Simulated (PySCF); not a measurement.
diantimony (Sb$_{2}$), singlet, at a GFN2-xTB geometry (core potentials on Sb); PySCF with HF/def2-SVP, TDA.

Starting point, a job that works:

Here is a job for PySCF.
```python
from pyscf import gto, scf, tdscf

mol = gto.Mole()
mol.atom = '''
    Sb   -0.000000   -0.000000   -1.267152
    Sb    0.000000    0.000000    1.267152
'''
mol.basis = 'def2-svp'
mol.ecp = {'Sb': 'def2-svp'}
mol.charge = 0
mol.spin = 0
mol.verbose = 4
mol.build()

mf = scf.RHF(mol)
mf.kernel()
td = mf.TDA()
td.nstates = 5
td.kernel()
td.analyze(verbose=3)
```

It converges to -478.52594 Eh.

Edit:
```diff
 td = mf.TDA()
-td.nstates = 5
+td.nstate = 5
 td.kernel()
```

**Question.** What happens when this is run?

**Answer.** td.nstate is no attribute, so the default of three states ran. The run ends without an error and gives excitation energies of 1.61, 1.94, 1.94 eV, where the correct input gives 1.61, 1.94, 1.94, 2.90, 2.90 eV.

Edit:
```diff
 mf.kernel()
-td = mf.TDA()
+td = mf.TDDFT_TDA()
 td.nstates = 5
```

**Question.** Predict the outcome of the edited job.

**Answer.** The class name is misspelt. The run stops with an error: `AttributeError: 'RHF' object has no attribute 'TDDFT_TDA'`.

Edit:
```diff
 mf = scf.RHF(mol)
+mf.max_cycle = 2
 mf.kernel()
```

**Question.** Predict the outcome of the edited job.

**Answer.** The response ran on an unconverged SCF. The run doesn't converge: `WARN: Ground state SCF is not converged`.
